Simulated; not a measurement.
Reactions of C$_{3}$H$_{5}$NSe (`C[Se]CC#N`).

Calculated with an electronic-structure code (gas phase, PBE0-D4/def2-TZVP geometries, no zero-point term in ΔE). CCSD(T)/CBS is the MP2 limit (def2-TZVPP, def2-QZVPP) plus CCSD(T) − MP2 in def2-TZVPP, frozen cores. This one scheme is used for every species. Functionals use def2-TZVPP. def2 core potentials past Kr. For Br, Ga, Ge, Se, Sn outer-core shells are correlated without core-valence functions, which leaves a few kJ/mol of doubt a bond. Scalar relativity is left out up to krypton. One conformer a species, not always the lowest. Close contacts that the SMILES don't draw, and that count in the energies: H···Si 1.61 Å in `ClC1[SiH2][SiH2]1`; H···Si 1.62 Å in `C[Si@H]1[SiH2][C@H]1Cl`.

```
                                                                          reaction  MP2/CBS(def2) (eV)  PBE0-D4 (eV)  B2PLYP (eV)  HF/CBS(def2) (eV)  CCSD(T)/CBS(def2) (eV)
                                            `C[Se]CC#N` + H–F → `N#CCF` + `C[SeH]`                0.96          0.71         0.64               0.41                    0.79
                                             `C[Se]CC#N` + H₂O → `C[Se]CO` + `C#N`                0.83          0.75         0.69               0.67                    0.74
                                 `C[Se]CC#N` + `O[SiH3]` → `N#CO[SiH3]` + `C[Se]C`                0.81          0.65         0.66               0.60                    0.76
                          `C[Se]CC#N` + `[SiH3][SeH]` → `C[Se][Se][SiH3]` + `CC#N`               -0.70         -0.74        -0.69              -0.70                   -0.69
        `C[Se]CC#N` + `ClC1[SiH2][SiH2]1` → `C[Si@H]1[SiH2][C@H]1Cl` + `N#CC[SeH]`               -0.40         -0.44        -0.41              -0.42                   -0.42
`C[Se]CC#N` + `N#[C][GeH]([C]#N)[C]#N` → `N#[C][Ge]([C]#N)([C]#N)[C]#N` + `C[Se]C`                0.05          0.16         0.06               0.10                    0.06
                               `C[Se]CC#N` + `CO[SiH3]` → `CO[SiH2][Se]C` + `CC#N`               -1.26         -1.28        -1.20              -1.21                   -1.25
         `C[Se]CC#N` + `C[O][SnH]([SH])[Cl]` → `C[O][SnH]([Cl])[S]C` + `N#CC[SeH]`                0.30          0.27         0.28               0.27                    0.28
                                           `C[Se]CC#N` + HBr → `N#CCBr` + `C[SeH]`                0.41          0.36         0.32               0.27                    0.38
                              `C[Se]CC#N` + `[F][GaH2]` → `C[Se][GaH][F]` + `CC#N`               -1.64         -1.65        -1.65              -1.70                   -1.65
```

Largest T1 diagnostic: 0.015, for `ClC1[SiH2][SiH2]1`.

Wall times of runs on species here (2 to 13 atoms): PBE0-D4/def2-TZVPP single point (26 runs), 0.15 to 5 s each on 2 to 4 threads, plus one NVIDIA H100 GPU for 3 of the runs; MP2/def2-QZVPP single point (20 runs), 4.3 to 52 s each on 2 to 4 threads, plus one NVIDIA H100 GPU for 3 of the runs; PBE0-D4/def2-TZVP relaxation (26 runs), 0.76 s to 2 min each on 2 to 4 threads, plus one NVIDIA H100 GPU for 3 of the runs; PBE0-D4/def2-TZVP vibrational analysis (21 runs), 0.8 s to 3 min each on 2 to 4 threads, plus one NVIDIA H100 GPU for one of the runs. They ran on various AMD EPYC, Arm Neoverse and Intel Xeon processors (where recorded). Some hosts and some GPUs were shared, and the program was a development build.
